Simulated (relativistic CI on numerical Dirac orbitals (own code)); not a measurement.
## Md III: what numerical and physical settings do to a radial Dirac CI calculation

Reference input:

```
atom Md  Z=101  charge=2  electrons=99
nucleus A=258  rms_radius_fm=5.8921
hamiltonian dirac-coulomb  breit=on  qed=on  c_scale=1
orbitals kli  potential=per-configuration
slater_scale 1
correlation none
mixing on
grid step=0.0125 r_max=107.9
scf mixing=0.4 start=green max_iterations=150 tolerance=2e-08 node_fill=0.05
configurations
  [Rn] 5f13
  [Rn] 5f12 7s
  [Rn] 5f12 6d
  [Rn] 5f12 7p
  [Rn] 5f11 7s2
end
```

Computed lowest total energy -35700.95262 Ha, first excitation 16052.9 cm⁻¹, 64 SCF steps. Runs with settings changed; * marks those that are bad on purpose:

| Changed | Outcome | Lowest level | ΔE (Ha) | First excitation (cm⁻¹) | SCF steps | Message |
| --- | --- | --- | --- | --- | --- | --- |
| SCF mixing 0.05, nuclear radius 6.4813 fm | converged | 5f13 2F°_7/2 | 6.13 | 16054.7 | 117 |  |
| grid step 0.04, Slater scale 0.6, SCF tolerance 1e-05 | converged | 5f13 2F°_7/2 | 0.00248 | 15612.0 | 51 |  |
| configuration list: overfill * | refused |  |  |  | 0 | configuration [Xe] 4f14 5d10 5f13 6p7: a shell holds more than 4l+2 electrons |
| SCF tolerance 1e-14 * | not converged |  |  |  | 104 | SCF of 1s2 2s2 2p6 3s2 3p6 3d10 4s2 4p6 4d10 4f14 5s2 5p6 5d10 5f12 6s2 6p6 7s did not converge |

With so few configurations and no correlation, terms lie too far apart (by 10 to 50 % near neutrality), their order can be wrong, and levels of other configurations are missing.
